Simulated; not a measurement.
Relaxation of MgMe(SeMe) (C2H6MgSe) with RKS PBE0-D4/def2-SVP.

```sh
$ dft run in.yaml --threads 4 --pin off --events-out ev --progress --plain --max-ram 3916MiB
```

```yaml
crystal:
  periodic: [false, false, false]
  atoms:
    - {symbol: Mg, position_ang: [0.579590, -1.590940, -0.331190]}
    - {symbol: C, position_ang: [0.345210, -1.000830, 1.673920]}
    - {symbol: H, position_ang: [-0.717590, -0.868240, 1.884710]}
    - {symbol: H, position_ang: [0.838960, -0.036000, 1.804540]}
    - {symbol: H, position_ang: [0.749580, -1.687940, 2.411300]}
    - {symbol: Se, position_ang: [0.061880, -0.416860, -2.433690]}
    - {symbol: C, position_ang: [-0.400460, 1.183180, -1.386200]}
    - {symbol: H, position_ang: [-1.055010, 0.901550, -0.558980]}
    - {symbol: H, position_ang: [-0.915070, 1.869690, -2.051800]}
    - {symbol: H, position_ang: [0.512920, 1.646390, -1.012600]}
basis:
  gaussian: {orbitals: def2-SVP}
hamiltonian: {xc: pbe0, dispersion: d4}
scf: {omitted_lower_state_checks: [starts]}
output: {orbitals: {seedname: orbitals}}
relax: {f_tol: 0.02, max_steps: 100}
```

It took 30 s on 4 threads of Arm Neoverse V2 on a shared host.

Positions (Å) and forces (eV/Å) at steps 1, 2, 3, 4, 5, 6, 7, 8, 9, 10, 12, 13, 16, 18 of 18:

```xyz
10
step=1 energy=-72941.8784 eV
Mg    0.580   -1.591   -0.331   -0.274    0.628   -0.034
C     0.345   -1.001    1.674    0.181   -0.461   -0.437
H    -0.718   -0.868    1.885   -0.392    0.041    0.054
H     0.839   -0.036    1.805    0.190    0.348    0.012
H     0.750   -1.688    2.411    0.176   -0.290    0.441
Se    0.062   -0.417   -2.434    0.161   -0.430   -0.240
C    -0.400    1.183   -1.386    0.222   -0.471    0.100
H    -1.055    0.902   -0.559   -0.159    0.168    0.189
H    -0.915    1.870   -2.052   -0.225    0.247   -0.222
H     0.513    1.646   -1.013    0.120    0.221    0.139
10
step=2 energy=-72941.9949 eV
Mg    0.503   -1.414   -0.335   -0.091    0.183    0.094
C     0.358   -1.037    1.731    0.088   -0.223   -0.332
H    -0.711   -0.907    1.955   -0.103    0.043    0.100
H     0.857   -0.068    1.881    0.028    0.117    0.111
H     0.774   -1.752    2.452    0.046   -0.081    0.015
Se    0.072   -0.421   -2.525    0.103   -0.208    0.124
C    -0.390    1.164   -1.428    0.056   -0.001   -0.139
H    -1.051    0.919   -0.587   -0.102    0.006    0.042
H    -0.920    1.851   -2.095   -0.092    0.115   -0.009
H     0.509    1.665   -1.049    0.067    0.050   -0.006
10
step=3 energy=-72942.0477 eV
Mg    0.446   -1.297   -0.295   -0.030    0.067    0.151
C     0.368   -1.079    1.798    0.039   -0.043   -0.061
H    -0.695   -0.971    2.092    0.115   -0.045    0.028
H     0.866   -0.117    2.039   -0.041   -0.167    0.033
H     0.819   -1.868    2.431   -0.084    0.156   -0.170
Se    0.090   -0.435   -2.545    0.040   -0.054    0.199
C    -0.395    1.195   -1.512    0.003    0.132   -0.131
H    -1.058    0.984   -0.658   -0.020    0.001   -0.033
H    -0.941    1.860   -2.196    0.000   -0.019    0.033
H     0.499    1.727   -1.153   -0.022   -0.028   -0.049
10
step=4 energy=-72942.0970 eV
Mg    0.404   -1.207   -0.220   -0.005    0.005    0.230
C     0.381   -1.142    1.883    0.055   -0.024    0.156
H    -0.665   -1.068    2.248    0.195   -0.083   -0.057
H     0.889   -0.208    2.214   -0.062   -0.272   -0.055
H     0.863   -1.996    2.409   -0.165    0.306   -0.206
Se    0.112   -0.450   -2.505   -0.032    0.147    0.143
C    -0.411    1.262   -1.619   -0.053    0.096   -0.115
H    -1.081    1.111   -0.754    0.056    0.007   -0.111
H    -0.964    1.864   -2.359    0.074   -0.110    0.081
H     0.473    1.834   -1.297   -0.062   -0.072   -0.066
10
step=5 energy=-72942.1425 eV
Mg    0.377   -1.146   -0.120    0.002    0.005    0.171
C     0.401   -1.216    1.976    0.077   -0.057    0.154
H    -0.630   -1.183    2.380    0.138   -0.051   -0.050
H     0.923   -0.318    2.371   -0.060   -0.206   -0.060
H     0.900   -2.110    2.411   -0.141    0.263   -0.145
Se    0.120   -0.446   -2.430   -0.077    0.252    0.111
C    -0.436    1.344   -1.731   -0.079   -0.015   -0.131
H    -1.118    1.266   -0.865    0.085    0.016   -0.158
H    -0.980    1.863   -2.541    0.121   -0.146    0.162
H     0.442    1.946   -1.452   -0.064   -0.061   -0.054
10
step=6 energy=-72942.1754 eV
Mg    0.357   -1.080   -0.018   -0.007    0.016    0.102
C     0.423   -1.286    2.063    0.091   -0.068    0.113
H    -0.594   -1.290    2.498    0.071   -0.033   -0.036
H     0.959   -0.428    2.516   -0.040   -0.139   -0.050
H     0.931   -2.212    2.405   -0.107    0.206   -0.083
Se    0.116   -0.426   -2.349   -0.086    0.276    0.083
C    -0.460    1.417   -1.834   -0.096   -0.112   -0.162
H    -1.165    1.413   -0.984    0.083    0.009   -0.152
H    -0.978    1.852   -2.709    0.126   -0.122    0.217
H     0.411    2.040   -1.588   -0.034   -0.031   -0.032
10
step=7 energy=-72942.1936 eV
Mg    0.328   -1.000    0.083    0.001    0.006    0.084
C     0.446   -1.350    2.144    0.099   -0.071    0.096
H    -0.557   -1.393    2.607    0.052   -0.025   -0.036
H     0.996   -0.534    2.655   -0.040   -0.124   -0.067
H     0.964   -2.301    2.391   -0.108    0.213   -0.059
Se    0.101   -0.400   -2.269   -0.104    0.307    0.051
C    -0.483    1.479   -1.932   -0.109   -0.169   -0.138
H    -1.221    1.545   -1.115    0.100   -0.009   -0.154
H    -0.958    1.841   -2.863    0.120   -0.117    0.238
H     0.383    2.114   -1.703   -0.010   -0.012   -0.014
10
step=8 energy=-72942.2026 eV
Mg    0.310   -0.948    0.138    0.003   -0.012    0.048
C     0.457   -1.375    2.180    0.066   -0.039    0.073
H    -0.536   -1.440    2.659    0.043   -0.013   -0.029
H     1.023   -0.591    2.718   -0.036   -0.084   -0.050
H     0.974   -2.337    2.367   -0.071    0.140   -0.028
Se    0.087   -0.382   -2.224   -0.067    0.208    0.041
C    -0.492    1.503   -1.973   -0.084   -0.139   -0.110
H    -1.260    1.605   -1.189    0.085   -0.018   -0.106
H    -0.932    1.821   -2.934    0.072   -0.034    0.170
H     0.368    2.145   -1.742   -0.011   -0.009   -0.008
10
step=9 energy=-72942.2067 eV
Mg    0.298   -0.929    0.179   -0.006    0.027    0.017
C     0.469   -1.393    2.207    0.022   -0.021    0.024
H    -0.518   -1.471    2.696    0.012   -0.003   -0.010
H     1.046   -0.630    2.758   -0.011   -0.019   -0.021
H     0.983   -2.359    2.358   -0.018    0.031    0.002
Se    0.068   -0.365   -2.185   -0.031    0.056   -0.041
C    -0.502    1.519   -2.010   -0.022   -0.043    0.057
H    -1.298    1.641   -1.261    0.043    0.003   -0.046
H    -0.899    1.829   -2.987    0.031   -0.040    0.025
H     0.354    2.158   -1.755   -0.020    0.009   -0.006
10
step=10 energy=-72942.2078 eV
Mg    0.289   -0.916    0.183    0.000   -0.001    0.009
C     0.473   -1.393    2.208   -0.004   -0.001   -0.009
H    -0.511   -1.473    2.701    0.002    0.001    0.001
H     1.053   -0.632    2.758    0.002    0.000    0.003
H     0.987   -2.359    2.351    0.002    0.000    0.001
Se    0.049   -0.369   -2.184   -0.005    0.005   -0.005
C    -0.503    1.517   -2.008    0.013    0.001   -0.016
H    -1.319    1.644   -1.286   -0.007    0.003    0.006
H    -0.866    1.831   -2.996    0.002   -0.006    0.002
H     0.348    2.151   -1.729   -0.005   -0.002    0.008
10
step=12 energy=-72942.2079 eV rejected
Mg    0.264   -0.913    0.194    0.000   -0.004   -0.004
C     0.488   -1.394    2.214   -0.007    0.006   -0.009
H    -0.486   -1.469    2.727    0.003    0.002    0.002
H     1.084   -0.638    2.752    0.000    0.002    0.004
H     0.999   -2.363    2.343    0.004   -0.006    0.001
Se   -0.003   -0.379   -2.175    0.003   -0.020    0.010
C    -0.511    1.518   -2.014   -0.036    0.123   -0.039
H    -1.398    1.654   -1.376    0.094   -0.011   -0.065
H    -0.761    1.861   -3.031    0.032   -0.035    0.136
H     0.324    2.126   -1.634   -0.093   -0.056   -0.035
10
step=13 energy=-72942.2073 eV rejected
Mg    0.280   -0.919    0.187   -0.012    0.012    0.011
C     0.480   -1.392    2.207    0.039   -0.010    0.082
H    -0.497   -1.473    2.714    0.003   -0.003   -0.018
H     1.066   -0.634    2.756   -0.015   -0.016   -0.030
H     0.997   -2.358    2.348   -0.015    0.016   -0.007
Se    0.013   -0.376   -2.174    0.003    0.023   -0.066
C    -0.507    1.522   -2.016   -0.035   -0.131    0.176
H    -1.359    1.647   -1.335    0.002    0.027   -0.030
H    -0.809    1.850   -3.015   -0.009    0.038   -0.099
H     0.336    2.134   -1.673    0.039    0.042   -0.018
10
step=16 energy=-72942.2087 eV
Mg    0.260   -0.915    0.191    0.000   -0.006   -0.003
C     0.489   -1.391    2.210    0.004    0.002    0.015
H    -0.482   -1.468    2.728    0.002    0.000   -0.004
H     1.085   -0.633    2.747   -0.003   -0.002   -0.004
H     1.004   -2.358    2.342   -0.002    0.002   -0.003
Se   -0.015   -0.385   -2.177   -0.003    0.005   -0.001
C    -0.512    1.517   -2.012   -0.014    0.018    0.008
H    -1.406    1.652   -1.388    0.036   -0.001   -0.028
H    -0.741    1.868   -3.028    0.014   -0.007    0.040
H     0.320    2.114   -1.613   -0.033   -0.012   -0.020
10
step=18 energy=-72942.2089 eV
Mg    0.252   -0.921    0.190    0.002   -0.001    0.000
C     0.493   -1.390    2.210   -0.002    0.000   -0.003
H    -0.476   -1.462    2.734    0.000    0.000    0.001
H     1.094   -0.631    2.739    0.000    0.000    0.001
H     1.005   -2.359    2.342    0.000    0.000    0.000
Se   -0.027   -0.388   -2.177   -0.001   -0.001    0.004
C    -0.514    1.516   -2.011   -0.001    0.002   -0.009
H    -1.425    1.652   -1.414   -0.001   -0.001    0.003
H    -0.710    1.877   -3.029    0.002   -0.001    0.002
H     0.308    2.106   -1.585    0.001    0.001    0.003
```
